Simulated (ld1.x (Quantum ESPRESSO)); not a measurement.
Building the RRKJ potential for neptunium (Np) (LDA (PZ), scalar-relativistic).

ld1.x (Quantum ESPRESSO) 7.5 was run on this input:

```
&input
   title='Np', zed=93., rel=1, dft='PZ', iswitch=3,
   config='[Rn] 5f4 6d1 7s2 7p0',
   nld=4, rlderiv=4.55, eminld=-2.0, emaxld=5.0, deld=0.02
 /
 &inputp
   pseudotype=2, tm=.false., lloc=0,
   nlcc=.false.,
   file_pseudopw='Np.UPF', file_wfcaegen='ae.wfc', file_wfcncgen='nc.wfc', file_beta='beta', file_chi='chi'
 /
4
7P  2  1   0.00   0.00  4.00  4.00  0.0
6D  3  2   1.00   0.00  4.20  4.20  0.0
5F  4  3   4.00   0.00  1.30  1.30  0.0
7S  1  0   2.00   0.00  3.05  3.05  0.0
 &test
   configts(1)='5f4 6d1 7s2 7p0'
 /
```

Command:

```bash
ld1.x < Np.in > Np.out
```

Resulting log (shortened: banner, matrices, multipoles, cross overlaps and the repeated all-electron block are left out):

```
Program LD1 v.7.5
     --------------------------- All-electron run ----------------------------

     Np
     scalar relativistic calculation

     atomic number is 93.00
     dft =PZ   lsd =0 sic =0 latt =0  beta=0.20 tr2=1.0E-14
     Exchange-correlation= PZ
                           (   1   1   0   0   0   0   0)
     mesh =1293 r(mesh) = 101.23054 a.u. xmin = -7.00 dx = 0.01250
     1 Ry =  13.60569312 eV, c = 137.03599908

     n l     nl                  e(Ry)          e(Ha)          e(eV)
     1 0     1S 1( 2.00)     -8756.7741     -4378.3871   -119141.9815
     2 0     2S 1( 2.00)     -1644.2309      -822.1155    -22370.9013
     2 1     2P 1( 6.00)     -1360.2899      -680.1449    -18507.6866
     3 0     3S 1( 2.00)      -416.6640      -208.3320     -5669.0026
     3 1     3P 1( 6.00)      -338.1159      -169.0580     -4600.3017
     4 0     4S 1( 2.00)      -106.8778       -53.4389     -1454.1465
     4 1     4P 1( 6.00)       -81.2432       -40.6216     -1105.3694
     3 2     3D 1(10.00)      -271.2833      -135.6417     -3690.9976
     5 0     5S 1( 2.00)       -23.9685       -11.9843      -326.1085
     5 1     5P 1( 6.00)       -15.9721        -7.9860      -217.3112
     4 2     4D 1(10.00)       -55.9139       -27.9570      -760.7478
     6 0     6S 1( 2.00)        -3.6882        -1.8441       -50.1808
     5 2     5D 1(10.00)        -7.6933        -3.8466      -104.6725
     4 3     4F 1(14.00)       -29.1890       -14.5945      -397.1367
     6 1     6P 1( 6.00)        -1.7732        -0.8866       -24.1256
     5 3     5F 1( 4.00)        -0.3241        -0.1620        -4.4094
     6 2     6D 1( 1.00)        -0.1778        -0.0889        -2.4197
     7 0     7S 1( 2.00)        -0.3292        -0.1646        -4.4792
     7 1     7P 1( 0.00)        -0.0891        -0.0445        -1.2121

     final scf error:  8.1E-15 reached in  31 iterations

     Etot =  -57506.117056 Ry,  -28753.058528 Ha, -782410.581357 eV

     Ekin =   68026.223955 Ry,   34013.111978 Ha,  925543.927450 eV
     Encl = -145962.411428 Ry,  -72981.205714 Ha,-1985919.777378 eV
     Eh   =   21364.143793 Ry,   10682.071896 Ha,  290673.984279 eV
     Exc  =    -934.073376 Ry,    -467.036688 Ha,  -12708.715708 eV

     normalization and overlap integrals

     s(1S/1S) =  1.000000  <r> =   0.0134  <r2> =    0.0003  r(max) =   0.0080
     s(2S/2S) =  1.000000  <r> =   0.0564  <r2> =    0.0038  r(max) =   0.0476
     s(2P/2P) =  1.000000  <r> =   0.0527  <r2> =    0.0034  r(max) =   0.0410
     s(3S/3S) =  1.000000  <r> =   0.1455  <r2> =    0.0243  r(max) =   0.1343
     s(3P/3P) =  1.000000  <r> =   0.1500  <r2> =    0.0261  r(max) =   0.1377
     s(4S/4S) =  1.000000  <r> =   0.3147  <r2> =    0.1117  r(max) =   0.2989
     s(4P/4P) =  1.000000  <r> =   0.3397  <r2> =    0.1310  r(max) =   0.3222
     s(3D/3D) =  1.000000  <r> =   0.1365  <r2> =    0.0218  r(max) =   0.1127
     s(5S/5S) =  1.000000  <r> =   0.6521  <r2> =    0.4753  r(max) =   0.6172
     s(5P/5P) =  1.000000  <r> =   0.7353  <r2> =    0.6067  r(max) =   0.6907
     s(4D/4D) =  1.000000  <r> =   0.3522  <r2> =    0.1427  r(max) =   0.3222
     s(6S/6S) =  1.000000  <r> =   1.4341  <r2> =    2.2978  r(max) =   1.3066
     s(5D/5D) =  1.000000  <r> =   0.8616  <r2> =    0.8431  r(max) =   0.7826
     s(4F/4F) =  1.000000  <r> =   0.3474  <r2> =    0.1411  r(max) =   0.2808
     s(6P/6P) =  1.000000  <r> =   1.7816  <r2> =    3.5776  r(max) =   1.5760
     s(5F/5F) =  1.000000  <r> =   1.4120  <r2> =    2.5103  r(max) =   1.0176
     s(6D/6D) =  1.000000  <r> =   3.2286  <r2> =   12.5563  r(max) =   2.3807
     s(7S/7S) =  1.000000  <r> =   3.9637  <r2> =   17.7717  r(max) =   3.3784
     s(7P/7P) =  1.000000  <r> =   5.9257  <r2> =   40.2828  r(max) =   4.9155

     ------------------------ End of All-electron run ------------------------

     --------------------- Generating NC pseudopotential ---------------------

      Generating local pot.: lloc=0, matching radius rcloc =   3.0500

      Wfc   7P  rcut= 4.024  Estimated cut-off energy=       10.51 Ry
      This function has    0 nodes for 0 < r <    4.024

      Wfc   6D  rcut= 4.231  Estimated cut-off energy=       13.15 Ry
      This function has    0 nodes for 0 < r <    4.231

      Wfc   5F  rcut= 1.307  Estimated cut-off energy=      172.23 Ry
      This function has    0 nodes for 0 < r <    1.307

     ------------------- End of pseudopotential generation -------------------

     Computing logarithmic derivative in   4.53203
     Message from routine compute phi:
     negative determinant

      ld=  -0.120653 f2ae -0.153456 faenor  0.480669
     Computing logarithmic derivative in   4.53203
     Computing the partial wave expansion
       no projector for channel:   0
     R is outside the sphere for l=    1 j= 0.00
     R is outside the sphere for l=    2 j= 0.00
     R is outside the sphere for l=    3 j= 0.00

     ---------------------- Testing the pseudopotential ----------------------

     Np
     scalar relativistic calculation

     atomic number is 93.00   valence charge is  7.00
     dft =PZ   lsd =0 sic =0 latt =0  beta=0.20 tr2=1.0E-14
     mesh =1293 r(mesh) = 101.23054 xmin = -7.00 dx = 0.01250

     n l     nl             e AE (Ry)        e PS (Ry)    De AE-PS (Ry)
     4 3     5F   1( 4.00)       -0.32409       -0.32409        0.00000
     3 2     6D   1( 1.00)       -0.17785       -0.17785        0.00000
     1 0     7S   1( 2.00)       -0.32921       -0.32921        0.00000
     2 1     7P   1( 0.00)       -0.08909       -0.08909        0.00000

     eps = 2.1E-15  iter =  3

     Etot =  -57506.117056 Ry,  -28753.058528 Ha, -782410.581357 eV
     Etotps =   -20.552613 Ry,     -10.276306 Ha,    -279.632543 eV

     Ekin =      48.897330 Ry,      24.448665 Ha,     665.282071 eV
     Encl =     -32.358115 Ry,     -16.179058 Ha,    -440.254584 eV
     Ehrt =      19.781104 Ry,       9.890552 Ha,     269.135632 eV
     Ecxc =      -4.446608 Ry,      -2.223304 Ha,     -60.499179 eV
     Epseu=     -52.426325 Ry,     -26.213162 Ha,    -713.296483 eV

     ---------------------- End of pseudopotential test ----------------------
```

Generation and configuration tests took about 3.8 s on one core of a shared server CPU.

Transferability test of the new file with ld1.x, input:

```
&input
   title='Np', zed=93., rel=1, dft='PZ', iswitch=2,
   config='[Rn] 5f4 6d1 7s2 7p0'
 /
 &test
   file_pseudo='Np.UPF', nconf=10,
   configts(1)='5f4 6d1 7s2 7p0',
   configts(2)='5f4 6d1 7s1 7p0',
   configts(3)='5f4 6d1 7s0 7p0',
   configts(4)='5f4 6d0 7s0 7p0',
   configts(5)='5f4 6d0 7s2 7p1',
   configts(6)='5f3 6d0 7s0 7p0',
   configts(7)='5f4 6d1 7s0 7p1',
   configts(8)='5f4 6d1 7s1 7p1',
   configts(9)='5f4 6d1 7s2 7p0', lsdts(9)=1,
   configts(10)='5f4 6d1 7s1 7p0', lsdts(10)=1
 /
```

```bash
ld1.x < Np.test.in > Np.test.out
```

Pseudopotential blocks of its output, shortened (energy terms left out; the distinct warnings before each block abridged to one line each):

```
     ---------------------- Testing the pseudopotential ----------------------

     n l     nl             e AE (Ry)        e PS (Ry)    De AE-PS (Ry)
     4 3     5F   1( 4.00)       -0.32409       -0.32409        0.00000
     3 2     6D   1( 1.00)       -0.17785       -0.17785        0.00000
     1 0     7S   1( 2.00)       -0.32921       -0.32921        0.00000
     2 1     7P   1( 0.00)       -0.08909       -0.08909       -0.00000

     eps = 3.8E-16  iter = 12

     Etot =  -57506.117056 Ry,  -28753.058528 Ha, -782410.581360 eV
     Etotps =   -20.552612 Ry,     -10.276306 Ha,    -279.632538 eV

     ---------------------- End of pseudopotential test ----------------------

          ---------------------- Testing the pseudopotential ----------------------

     n l     nl             e AE (Ry)        e PS (Ry)    De AE-PS (Ry)
     4 3     5F   1( 4.00)       -0.78111       -0.78116        0.00004
     3 2     6D   1( 1.00)       -0.59764       -0.59523       -0.00241
     1 0     7S   1( 1.00)       -0.71533       -0.71323       -0.00209
     2 1     7P   1( 0.00)       -0.40640       -0.40544       -0.00096

     eps = 7.3E-15  iter =  9

     Etot =  -57505.599032 Ry,  -28752.799516 Ha, -782403.533288 eV
     Etotps =   -20.035107 Ry,     -10.017554 Ha,    -272.591519 eV
     dEtot_ae =       0.518024 Ry
     dEtot_ps =       0.517505 Ry,   Delta E=       0.000518 Ry

     ---------------------- End of pseudopotential test ----------------------

          ---------------------- Testing the pseudopotential ----------------------

     n l     nl             e AE (Ry)        e PS (Ry)    De AE-PS (Ry)
     4 3     5F   1( 4.00)       -1.30428       -1.30709        0.00282
     3 2     6D   1( 1.00)       -1.06971       -1.05899       -0.01072  !
     1 0     7S   1( 0.00)       -1.13389       -1.12414       -0.00975  !
     2 1     7P   1( 0.00)       -0.75520       -0.74990       -0.00530  !

     eps = 9.1E-16  iter =  9

     Etot =  -57504.676126 Ry,  -28752.338063 Ha, -782390.976508 eV
     Etotps =   -19.116783 Ry,      -9.558391 Ha,    -260.097076 eV
     dEtot_ae =       1.440930 Ry
     dEtot_ps =       1.435830 Ry,   Delta E=       0.005100 Ry

     ---------------------- End of pseudopotential test ----------------------

          Warning: n=3, l=2 expected 0 nodes, found 1
     ---------------------- Testing the pseudopotential ----------------------

     n l     nl             e AE (Ry)        e PS (Ry)    De AE-PS (Ry)
     4 3     5F   1( 4.00)       -2.00739       -2.01674        0.00935  !
     3 2     6D   1( 0.00)       -1.67151       -1.61280       -0.05872  !
     1 0     7S   1( 0.00)       -1.64179       -1.59243       -0.04936  !
     2 1     7P   1( 0.00)       -1.17741       -1.14250       -0.03491  !

     eps = 6.4E-15  iter =  8

     Etot =  -57503.310887 Ry,  -28751.655443 Ha, -782372.401480 eV
     Etotps =   -17.780084 Ry,      -8.890042 Ha,    -241.910370 eV
     dEtot_ae =       2.806169 Ry
     dEtot_ps =       2.772528 Ry,   Delta E=       0.033641 Ry

     ---------------------- End of pseudopotential test ----------------------

          ---------------------- Testing the pseudopotential ----------------------

     n l     nl             e AE (Ry)        e PS (Ry)    De AE-PS (Ry)
     4 3     5F   1( 4.00)       -0.50673       -0.52152        0.01480  !
     3 2     6D   1( 0.00)       -0.30559       -0.29957       -0.00602  !
     1 0     7S   1( 2.00)       -0.42436       -0.42266       -0.00170
     2 1     7P   1( 1.00)       -0.14962       -0.14872       -0.00090

     eps = 7.6E-15  iter = 12

     Etot =  -57505.996198 Ry,  -28752.998099 Ha, -782408.937005 eV
     Etotps =   -20.433881 Ry,     -10.216940 Ha,    -278.017109 eV
     dEtot_ae =       0.120858 Ry
     dEtot_ps =       0.118732 Ry,   Delta E=       0.002126 Ry

     ---------------------- End of pseudopotential test ----------------------

          Warning: n=4, l=3 expected 0 nodes, found 1
     ---------------------- Testing the pseudopotential ----------------------

     n l     nl             e AE (Ry)        e PS (Ry)    De AE-PS (Ry)
     4 3     5F   1( 3.00)       -3.06749       -3.20689        0.13940  !
     3 2     6D   1( 0.00)       -2.45239       -2.38537       -0.06702  !
     1 0     7S   1( 0.00)       -2.28223       -2.24424       -0.03799  !
     2 1     7P   1( 0.00)       -1.72392       -1.68574       -0.03818  !

     eps = 6.2E-16  iter =  7

     Etot =  -57500.778925 Ry,  -28750.389463 Ha, -782337.952389 eV
     Etotps =   -15.175768 Ry,      -7.587884 Ha,    -206.476848 eV
     dEtot_ae =       5.338131 Ry
     dEtot_ps =       5.376844 Ry,   Delta E=      -0.038713 Ry

     ---------------------- End of pseudopotential test ----------------------

          ---------------------- Testing the pseudopotential ----------------------

     n l     nl             e AE (Ry)        e PS (Ry)    De AE-PS (Ry)
     4 3     5F   1( 4.00)       -0.88120       -0.89078        0.00958  !
     3 2     6D   1( 1.00)       -0.67588       -0.67106       -0.00482
     1 0     7S   1( 0.00)       -0.77741       -0.77327       -0.00414
     2 1     7P   1( 1.00)       -0.46040       -0.45790       -0.00250

     eps = 2.3E-15  iter =  9

     Etot =  -57505.286938 Ry,  -28752.643469 Ha, -782399.287022 eV
     Etotps =   -19.724257 Ry,      -9.862129 Ha,    -268.362189 eV
     dEtot_ae =       0.830119 Ry
     dEtot_ps =       0.828355 Ry,   Delta E=       0.001763 Ry

     ---------------------- End of pseudopotential test ----------------------

          ---------------------- Testing the pseudopotential ----------------------

     n l     nl             e AE (Ry)        e PS (Ry)    De AE-PS (Ry)
     4 3     5F   1( 4.00)       -0.42931       -0.43571        0.00639  !
     3 2     6D   1( 1.00)       -0.26074       -0.26012       -0.00062
     1 0     7S   1( 1.00)       -0.39629       -0.39565       -0.00063
     2 1     7P   1( 1.00)       -0.13875       -0.13836       -0.00039

     eps = 3.9E-16  iter = 12

     Etot =  -57505.868920 Ry,  -28752.934460 Ha, -782407.205296 eV
     Etotps =   -20.304467 Ry,     -10.152234 Ha,    -276.256352 eV
     dEtot_ae =       0.248136 Ry
     dEtot_ps =       0.248145 Ry,   Delta E=      -0.000009 Ry

     ---------------------- End of pseudopotential test ----------------------

          ---------------------- Testing the pseudopotential ----------------------

     n l     nl             e AE (Ry)        e PS (Ry)    De AE-PS (Ry)
     4 3     5F   1( 4.00)       -0.37719       -0.47184        0.09465  !
     3 2     6D   1( 1.00)       -0.20205       -0.21936        0.01730  !
     1 0     7S   1( 1.00)       -0.34476       -0.35060        0.00584  !
     2 1     7P   1( 0.00)       -0.09519       -0.09583        0.00064
     4 3     5F   2( 0.00)       -0.22713       -0.06814       -0.15899  !
     3 2     6D   2( 0.00)       -0.13717       -0.07974       -0.05743  !
     1 0     7S   2( 1.00)       -0.30288       -0.28383       -0.01904  !
     2 1     7P   2( 0.00)       -0.07860       -0.07898        0.00038

     eps = 8.2E-15  iter = 22

     Etot =  -57506.283382 Ry,  -28753.141691 Ha, -782412.844343 eV
     Etotps =   -21.143385 Ry,     -10.571693 Ha,    -287.670408 eV
     dEtot_ae =      -0.166326 Ry
     dEtot_ps =      -0.590773 Ry,   Delta E=       0.424446 Ry

     ---------------------- End of pseudopotential test ----------------------

          ---------------------- Testing the pseudopotential ----------------------

     n l     nl             e AE (Ry)        e PS (Ry)    De AE-PS (Ry)
     4 3     5F   1( 4.00)       -0.83692       -0.92312        0.08621  !
     3 2     6D   1( 1.00)       -0.63555       -0.64921        0.01366  !
     1 0     7S   1( 1.00)       -0.74806       -0.74943        0.00137
     2 1     7P   1( 0.00)       -0.42692       -0.42387       -0.00306
     4 3     5F   2( 0.00)       -0.67759       -0.20328       -0.47431  !
     3 2     6D   2( 0.00)       -0.52171       -0.33637       -0.18534  !
     1 0     7S   2( 0.00)       -0.64455       -0.53773       -0.10683  !
     2 1     7P   2( 0.00)       -0.35428       -0.31311       -0.04117  !

     eps = 2.8E-15  iter = 12

     Etot =  -57505.808085 Ry,  -28752.904043 Ha, -782406.377596 eV
     Etotps =   -20.702896 Ry,     -10.351448 Ha,    -281.677252 eV
     dEtot_ae =       0.308971 Ry
     dEtot_ps =      -0.150284 Ry,   Delta E=       0.459255 Ry

     ---------------------- End of pseudopotential test ----------------------
```
